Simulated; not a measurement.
One change: `C[SiH](S)[SeH]` becomes `CO[SiH](C)[SeH]`.

PBE0-D4/def2-TZVP geometries, multiplicity 1. Each molecule was computed in one conformer, which needn't be the lowest.

Scalar relativity is left out up to krypton. Spin–orbit coupling is left out; it splits and shifts lone-pair levels of the heavy atoms by tenths of an eV.

```
                                          property  `C[SiH](S)[SeH]`
                LUMO energy (PBE0/def2-TZVPP) / eV              0.03
             HOMO–LUMO gap (B3LYP/def2-TZVPP) / eV              6.63
             HOMO energy (ωB97M-V/def2-TZVPP) / eV             -9.27
size of the dipole moment (ωB97M-V/def2-TZVPP) / D              2.21
               LUMO energy (B3LYP/def2-TZVPP) / eV             -0.23
    size of the dipole moment (PBE/def2-TZVPP) / D              2.14
```

(1) What does the change do to each property? (Estimate.)

Results:

(1) The calculation gave: 
```json
{"property": "LUMO energy (PBE0/def2-TZVPP) / eV", "`CO[SiH](C)[SeH]`": "0.11", "shift": "0.08"}
{"property": "HOMO–LUMO gap (B3LYP/def2-TZVPP) / eV", "`CO[SiH](C)[SeH]`": "6.61", "shift": "-0.02"}
{"property": "HOMO energy (ωB97M-V/def2-TZVPP) / eV", "`CO[SiH](C)[SeH]`": "-9.20", "shift": "0.07"}
{"property": "size of the dipole moment (ωB97M-V/def2-TZVPP) / D", "`CO[SiH](C)[SeH]`": "1.12", "shift": "-1.09"}
{"property": "LUMO energy (B3LYP/def2-TZVPP) / eV", "`CO[SiH](C)[SeH]`": "-0.16", "shift": "0.07"}
{"property": "size of the dipole moment (PBE/def2-TZVPP) / D", "`CO[SiH](C)[SeH]`": "1.01", "shift": "-1.13"}
```

Dipoles are sizes alone; their direction can turn.

B3LYP here is the variant with VWN-RPA as its local correlation; programs differ in this.

Positive LUMOs are unbound, so they and the gaps depend on the basis.

Wall times of runs on species here (10 to 13 atoms): PBE0-D4/def2-TZVPP single point (2 runs), 3.4 to 4.2 s each on 2 to 4 threads, plus one NVIDIA H100 GPU for one of the runs; wB97M-V/def2-TZVPP single point (2 runs), 4.2 to 15 s each on 2 to 4 threads, plus one NVIDIA H100 GPU for one of the runs; PBE0-D4/def2-TZVP relaxation (2 runs), 40 to 47 s each on 2 to 4 threads, plus one NVIDIA H100 GPU for one of the runs. They ran on AMD EPYC 7R13 or Arm Neoverse V1. The hosts and some GPUs were shared with other jobs. The program was a development build.
